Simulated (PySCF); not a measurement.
PySCF input for C₃H₅NOSi, SMILES O[Si@@H]1C=CC=N1, PBE/def2-TZVP. The structure is a stationary point at B3LYP-D3(BJ)/def2-SVP. The structure was generated by enumeration; whether it is a known compound was not checked. The values are those of a single conformer.

```python
import numpy as np
from pyscf import gto, scf, dft, lo
from pyscf.data import radii
from pyscf.prop.polarizability import rks as pol

mol = gto.M(
    atom='''
    O     2.13781019    0.05979805    0.40104297
    Si    0.70976373    0.19693623   -0.43433293
    C    -0.64957260    1.26084536    0.33925724
    C    -1.70464433    0.43107276    0.46446787
    C    -1.42797839   -0.98175771    0.01298471
    N    -0.27281066   -1.29707190   -0.43763608
    H     2.09812290   -0.31864172    1.28745090
    H     1.08917288    0.60675288   -1.80513417
    H    -0.69240948    2.31605494    0.61712486
    H    -2.69154125    0.70769739    0.85198581
    H    -2.23967218   -1.72881411    0.08408351
    ''',
    basis='def2-TZVP',
    charge=0,
    spin=0,
    max_memory=1600,
    verbose=4,
)
mf = dft.RKS(mol, xc='pbe').density_fit(auxbasis='def2-universal-jkfit')
mf.grids.level = 3
mf.conv_tol = 1e-10
mf.max_cycle = 100
mf.kernel()
mf.analyze()

# [left out here: the lines that compute and print the populations, bond orders and multipoles]
```

Log of the run:

```
[...]
MO #177 energy= 3.7024512426517    occ= 0
MO #178 energy= 3.71919069714834   occ= 0
MO #179 energy= 3.81359169917462   occ= 0
MO #180 energy= 3.87431503815408   occ= 0
MO #181 energy= 3.8871192854792    occ= 0
MO #182 energy= 3.95227226994492   occ= 0
MO #183 energy= 4.00702466376197   occ= 0
MO #184 energy= 4.0732465824251    occ= 0
MO #185 energy= 4.09474822021139   occ= 0
MO #186 energy= 4.23062489062735   occ= 0
MO #187 energy= 4.28844840675632   occ= 0
MO #188 energy= 4.39524827261319   occ= 0
MO #189 energy= 4.40418970249118   occ= 0
MO #190 energy= 4.56375760309157   occ= 0
MO #191 energy= 4.6141844187911    occ= 0
MO #192 energy= 4.68806415541659   occ= 0
MO #193 energy= 4.74375926738629   occ= 0
MO #194 energy= 4.75363353275531   occ= 0
MO #195 energy= 4.80548301868549   occ= 0
MO #196 energy= 4.90461514164824   occ= 0
MO #197 energy= 5.02650686262412   occ= 0
MO #198 energy= 5.04096609412172   occ= 0
MO #199 energy= 5.09373719137936   occ= 0
MO #200 energy= 5.10237949617348   occ= 0
MO #201 energy= 5.16604194934815   occ= 0
MO #202 energy= 5.19690521814614   occ= 0
MO #203 energy= 5.28334319829737   occ= 0
MO #204 energy= 5.30573383277247   occ= 0
MO #205 energy= 5.34782198849665   occ= 0
MO #206 energy= 5.36322041475856   occ= 0
MO #207 energy= 5.48869482318568   occ= 0
MO #208 energy= 6.03515757745461   occ= 0
MO #209 energy= 6.21877853332373   occ= 0
MO #210 energy= 6.25043318096882   occ= 0
MO #211 energy= 6.36868624976336   occ= 0
MO #212 energy= 6.38250043724808   occ= 0
MO #213 energy= 6.48820095793834   occ= 0
MO #214 energy= 6.53009485282274   occ= 0
MO #215 energy= 6.87119433803898   occ= 0
MO #216 energy= 6.93998563119636   occ= 0
MO #217 energy= 11.5921744426528   occ= 0
MO #218 energy= 21.7629952270333   occ= 0
MO #219 energy= 22.2839353005504   occ= 0
MO #220 energy= 22.3785797564738   occ= 0
MO #221 energy= 31.74537348702     occ= 0
MO #222 energy= 43.0834028740517   occ= 0
 ** Mulliken pop on meta-lowdin orthogonal AOs  **
 ** Mulliken pop  **
pop of  0 O 1s            1.99993
pop of  0 O 2s            1.63716
pop of  0 O 3s            0.00246
pop of  0 O 4s            0.00108
pop of  0 O 5s            0.00009
pop of  0 O 2px           1.73393
pop of  0 O 2py           1.81165
pop of  0 O 2pz           1.49358
pop of  0 O 3px           0.00421
pop of  0 O 3py           0.00514
pop of  0 O 3pz           0.00412
pop of  0 O 4px           0.00096
pop of  0 O 4py           0.00022
pop of  0 O 4pz           0.00038
pop of  0 O 3dxy          0.00226
pop of  0 O 3dyz          0.00152
pop of  0 O 3dz^2         0.00194
pop of  0 O 3dxz          0.00281
pop of  0 O 3dx2-y2       0.00316
pop of  0 O 4dxy          0.00030
pop of  0 O 4dyz          0.00010
pop of  0 O 4dz^2         0.00008
pop of  0 O 4dxz          0.00039
pop of  0 O 4dx2-y2       0.00043
pop of  0 O 4f-3          0.00005
pop of  0 O 4f-2          0.00009
pop of  0 O 4f-1          0.00038
pop of  0 O 4f+0          0.00028
pop of  0 O 4f+1          0.00008
pop of  0 O 4f+2          0.00022
pop of  0 O 4f+3          0.00008
pop of  1 Si 1s           1.99998
pop of  1 Si 2s           1.99957
pop of  1 Si 3s           0.96612
pop of  1 Si 4s           0.00661
pop of  1 Si 5s           0.00044
pop of  1 Si 2px          1.99979
pop of  1 Si 2py          1.99979
pop of  1 Si 2pz          1.99979
pop of  1 Si 3px          0.52962
pop of  1 Si 3py          0.62765
pop of  1 Si 3pz          0.74111
pop of  1 Si 4px          0.01227
pop of  1 Si 4py          0.01212
pop of  1 Si 4pz          0.00849
pop of  1 Si 5px          0.00208
pop of  1 Si 5py          0.00101
pop of  1 Si 5pz          0.00086
pop of  1 Si 6px          0.00022
pop of  1 Si 6py          0.00012
pop of  1 Si 6pz          0.00011
pop of  1 Si 3dxy         0.01322
pop of  1 Si 3dyz         0.01164
pop of  1 Si 3dz^2        0.01101
pop of  1 Si 3dxz         0.00806
pop of  1 Si 3dx2-y2      0.00688
pop of  1 Si 4dxy         0.00375
pop of  1 Si 4dyz         0.00099
pop of  1 Si 4dz^2        0.00261
pop of  1 Si 4dxz         0.00231
pop of  1 Si 4dx2-y2      0.00307
pop of  1 Si 4f-3         0.00083
pop of  1 Si 4f-2         0.00067
pop of  1 Si 4f-1         0.00043
pop of  1 Si 4f+0         0.00053
pop of  1 Si 4f+1         0.00079
pop of  1 Si 4f+2         0.00044
pop of  1 Si 4f+3         0.00059
pop of  2 C 1s            1.99985
pop of  2 C 2s            1.09033
pop of  2 C 3s            0.00353
pop of  2 C 4s            0.00186
pop of  2 C 5s            0.00022
pop of  2 C 2px           1.15289
pop of  2 C 2py           1.11485
pop of  2 C 2pz           0.98137
pop of  2 C 3px           0.00392
pop of  2 C 3py           0.00283
pop of  2 C 3pz           0.00382
pop of  2 C 4px           0.00104
pop of  2 C 4py           0.00092
pop of  2 C 4pz           0.00048
pop of  2 C 3dxy          0.00171
pop of  2 C 3dyz          0.00141
pop of  2 C 3dz^2         0.00147
pop of  2 C 3dxz          0.00097
pop of  2 C 3dx2-y2       0.00076
pop of  2 C 4dxy          0.00019
pop of  2 C 4dyz          0.00025
pop of  2 C 4dz^2         0.00025
pop of  2 C 4dxz          0.00032
pop of  2 C 4dx2-y2       0.00060
pop of  2 C 4f-3          0.00076
pop of  2 C 4f-2          0.00028
pop of  2 C 4f-1          0.00039
pop of  2 C 4f+0          0.00038
pop of  2 C 4f+1          0.00025
pop of  2 C 4f+2          0.00030
pop of  2 C 4f+3          0.00010
pop of  3 C 1s            1.99986
pop of  3 C 2s            1.02632
pop of  3 C 3s            0.00373
pop of  3 C 4s            0.00032
pop of  3 C 5s            0.00005
pop of  3 C 2px           1.08381
pop of  3 C 2py           1.02140
pop of  3 C 2pz           0.98127
pop of  3 C 3px           0.00312
pop of  3 C 3py           0.00452
pop of  3 C 3pz           0.00194
pop of  3 C 4px           0.00098
pop of  3 C 4py           0.00056
pop of  3 C 4pz           0.00033
pop of  3 C 3dxy          0.00131
pop of  3 C 3dyz          0.00069
pop of  3 C 3dz^2         0.00142
pop of  3 C 3dxz          0.00112
pop of  3 C 3dx2-y2       0.00091
pop of  3 C 4dxy          0.00036
pop of  3 C 4dyz          0.00012
pop of  3 C 4dz^2         0.00018
pop of  3 C 4dxz          0.00024
pop of  3 C 4dx2-y2       0.00039
pop of  3 C 4f-3          0.00056
pop of  3 C 4f-2          0.00013
pop of  3 C 4f-1          0.00023
pop of  3 C 4f+0          0.00039
pop of  3 C 4f+1          0.00034
pop of  3 C 4f+2          0.00033
pop of  3 C 4f+3          0.00032
pop of  4 C 1s            1.99986
pop of  4 C 2s            1.00708
pop of  4 C 3s            0.00524
pop of  4 C 4s            0.00088
pop of  4 C 5s            0.00013
pop of  4 C 2px           1.00338
pop of  4 C 2py           1.02684
pop of  4 C 2pz           0.88670
pop of  4 C 3px           0.00619
pop of  4 C 3py           0.00669
pop of  4 C 3pz           0.00230
pop of  4 C 4px           0.00165
pop of  4 C 4py           0.00036
pop of  4 C 4pz           0.00034
pop of  4 C 3dxy          0.00251
pop of  4 C 3dyz          0.00126
pop of  4 C 3dz^2         0.00182
pop of  4 C 3dxz          0.00191
pop of  4 C 3dx2-y2       0.00259
pop of  4 C 4dxy          0.00062
pop of  4 C 4dyz          0.00015
pop of  4 C 4dz^2         0.00019
pop of  4 C 4dxz          0.00020
pop of  4 C 4dx2-y2       0.00009
pop of  4 C 4f-3          0.00053
pop of  4 C 4f-2          0.00022
pop of  4 C 4f-1          0.00028
pop of  4 C 4f+0          0.00039
pop of  4 C 4f+1          0.00045
pop of  4 C 4f+2          0.00036
pop of  4 C 4f+3          0.00031
pop of  5 N 1s            1.99989
pop of  5 N 2s            1.47691
pop of  5 N 3s            0.00827
pop of  5 N 4s            0.00195
pop of  5 N 5s            0.00014
pop of  5 N 2px           1.23184
pop of  5 N 2py           1.55564
pop of  5 N 2pz           1.16850
pop of  5 N 3px           0.00346
pop of  5 N 3py           0.01031
pop of  5 N 3pz           0.00402
pop of  5 N 4px           0.00048
pop of  5 N 4py           0.00108
pop of  5 N 4pz           0.00028
pop of  5 N 3dxy          0.00320
pop of  5 N 3dyz          0.00257
pop of  5 N 3dz^2         0.00288
pop of  5 N 3dxz          0.00149
pop of  5 N 3dx2-y2       0.00322
pop of  5 N 4dxy          0.00039
pop of  5 N 4dyz          0.00030
pop of  5 N 4dz^2         0.00036
pop of  5 N 4dxz          0.00015
pop of  5 N 4dx2-y2       0.00022
pop of  5 N 4f-3          0.00017
pop of  5 N 4f-2          0.00008
pop of  5 N 4f-1          0.00011
pop of  5 N 4f+0          0.00018
pop of  5 N 4f+1          0.00013
pop of  5 N 4f+2          0.00017
pop of  5 N 4f+3          0.00035
pop of  6 H 1s            0.63160
pop of  6 H 2s            0.00680
pop of  6 H 3s            0.00617
pop of  6 H 2px           0.00140
pop of  6 H 2py           0.00146
pop of  6 H 2pz           0.00075
pop of  7 H 1s            1.08216
pop of  7 H 2s            0.00419
pop of  7 H 3s            0.00079
pop of  7 H 2px           0.00041
pop of  7 H 2py           0.00046
pop of  7 H 2pz           0.00359
pop of  8 H 1s            0.85457
pop of  8 H 2s            0.00466
pop of  8 H 3s            0.00278
pop of  8 H 2px           0.00012
pop of  8 H 2py           0.00068
pop of  8 H 2pz           0.00019
pop of  9 H 1s            0.86941
pop of  9 H 2s            0.00501
pop of  9 H 3s            0.00284
pop of  9 H 2px           0.00058
pop of  9 H 2py           0.00020
pop of  9 H 2pz           0.00023
pop of  10 H 1s           0.87899
pop of  10 H 2s           0.00529
pop of  10 H 3s           0.00309
pop of  10 H 2px          0.00039
pop of  10 H 2py          0.00069
pop of  10 H 2pz          0.00007
 [note: PySCF takes these on meta-Lowdin orbitals]
 ** Mulliken atomic charges  **
charge of    0O =     -0.70906
charge of    1Si =      1.02445
charge of    2C =     -0.36830
charge of    3C =     -0.13727
charge of    4C =      0.03849
charge of    5N =     -0.47875
charge of    6H =      0.35181
charge of    7H =     -0.09160
charge of    8H =      0.13701
charge of    9H =      0.12173
charge of   10H =      0.11149
Dipole moment(X, Y, Z, Debye): -1.59138,  1.19784,  1.80484
Mulliken charges [-0.4787  0.4884 -0.2448 -0.1092 -0.0413 -0.236   0.3139 -0.028   0.1248
  0.1075  0.1036] spin [0. 0. 0. 0. 0. 0. 0. 0. 0. 0. 0.]
lowdin charges [-0.0944  0.1547 -0.2213 -0.1742 -0.2338  0.0099  0.181  -0.0199  0.1342
  0.1355  0.1282] spin [0. 0. 0. 0. 0. 0. 0. 0. 0. 0. 0.]
meta_lowdin charges [-0.7091  1.0245 -0.3683 -0.1373  0.0385 -0.4787  0.3518 -0.0916  0.137
  0.1217  0.1115] spin [0. 0. 0. 0. 0. 0. 0. 0. 0. 0. 0.]
IAO charges [-0.7532  1.1923 -0.4452 -0.1752  0.0282 -0.5516  0.3694 -0.1221  0.1667
  0.1513  0.1395] spin [0. 0. 0. 0. 0. 0. 0. 0. 0. 0. 0.]
bond order O1-Si2: Mayer 1.258, Wiberg (Lowdin) 1.695
bond order Si2-C3: Mayer 0.885, Wiberg (Lowdin) 1.021
bond order Si2-C4: Mayer 0.093, Wiberg (Lowdin) 0.311
bond order C3-C4: Mayer 1.870, Wiberg (Lowdin) 2.023
bond order Si2-C5: Mayer 0.093, Wiberg (Lowdin) 0.362
bond order C3-C5: Mayer 0.003, Wiberg (Lowdin) 0.260
bond order C4-C5: Mayer 1.005, Wiberg (Lowdin) 1.217
bond order Si2-N6: Mayer 1.027, Wiberg (Lowdin) 1.186
bond order C3-N6: Mayer 0.092, Wiberg (Lowdin) 0.157
bond order C4-N6: Mayer -0.001, Wiberg (Lowdin) 0.204
bond order C5-N6: Mayer 1.955, Wiberg (Lowdin) 2.286
bond order O1-H7: Mayer 0.878, Wiberg (Lowdin) 1.017
bond order Si2-H7: Mayer 0.035, Wiberg (Lowdin) 0.108
bond order Si2-H8: Mayer 0.921, Wiberg (Lowdin) 0.890
bond order C3-H9: Mayer 0.935, Wiberg (Lowdin) 0.863
bond order C4-H9: Mayer 0.002, Wiberg (Lowdin) 0.112
bond order C3-H10: Mayer 0.008, Wiberg (Lowdin) 0.101
bond order C4-H10: Mayer 0.926, Wiberg (Lowdin) 0.844
bond order C5-H11: Mayer 0.940, Wiberg (Lowdin) 0.858
dipole / D [-1.5914  1.1978  1.8048] traceless quadrupole (Buckingham) / D A [[ 1.4104 -0.3116  1.833 ]
 [-0.3116 -3.1745 -2.8147]
 [ 1.833  -2.8147  1.7641]]
ESP charges [-0.6886  0.8586 -0.4882 -0.108   0.2977 -0.6139  0.4511 -0.0858  0.209
  0.1178  0.0502]
Isotropic polarizability 65.9234696698
Polarizability anisotropy 24.6539446118
 [note: in bohr^3; PySCF forms this anisotropy from the diagonal elements only. The off-diagonal ones (xy 4.59, xz -8.27, yz 2.94) are left out, so the rotation-invariant anisotropy is larger]
```

The run converged.

Cost: very roughly 2.7 core-minutes.
